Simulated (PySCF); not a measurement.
**Computed vibrations of [Ce(Cp)]2+**

[Ce(Cp)]2+ (singlet in the valence; each metal's 4f electrons, 1 of them, lie in its core potential, out of spins and levels). PySCF 2.14.0, RKS PBE0, Ce lcecp-1-SVP with ECP47, C def2-SVP, H def2-SVP; non-relativistic Hamiltonian with scalar-relativistic core potentials where named; density fitting; no spin-orbit coupling. Central differences of gradients.

```xyz
11

Ce    0.0000    0.0000   -0.7449
C     1.2097    0.0000    1.5979
C     0.3738    1.1505    1.5979
C    -0.9786    0.7110    1.5979
C    -0.9786   -0.7110    1.5979
C     0.3738   -1.1505    1.5979
H     2.3033    0.0000    1.6552
H     0.7118    2.1905    1.6552
H    -1.8634    1.3538    1.6552
H    -1.8634   -1.3538    1.6552
H     0.7117   -2.1905    1.6552
```

Run from Python with OMP_NUM_THREADS=2. Where DIIS fails, smearing, a level shift and second-order steps follow.
It took 2.8 min on 2 threads of Arm Neoverse V1, with other jobs on the host.

Q: What are the harmonic wavenumbers and infrared intensities?

A: Modes are labelled in C5v; negative numbers are unstable modes, those under 60 cm⁻¹ near the noise; a finer grid moves soft modes by up to 10 cm⁻¹.
```tsv
cm⁻¹	km/mol	symmetry
266	0.7	e1
266	0.7	e1
324	5.2	a1
570	0.0	e2
570	0.0	e2
842	0.0	e2
842	0.0	e2
867	124.7	a1
894	5.5	e1
894	5.5	e1
956	0.0	e2
956	0.0	e2
1036	18.4	e1
1036	18.4	e1
1082	0.0	e2
1082	0.0	e2
1155	7.1	a1
1274	0.0	a2
1428	0.0	e2
1428	0.0	e2
1475	24.2	e1
1475	24.2	e1
3216	0.0	e2
3216	0.0	e2
3227	79.1	e1
3227	79.1	e1
3237	10.8	a1
```

Q: Is this a minimum?

A: Yes. Ideal gas at 298.15 K and 1 bar: S = 312.6 J/(mol K), Cp = 87.2 J/(mol K), H − H(0 K) = 15.8 kJ/mol (rigid rotor, harmonic modes, spin degeneracy alone, that of the 4f electrons in the core included).

An lcecp potential fixes the number of 4f electrons, so in runs with it no electron can move into or out of that shell.
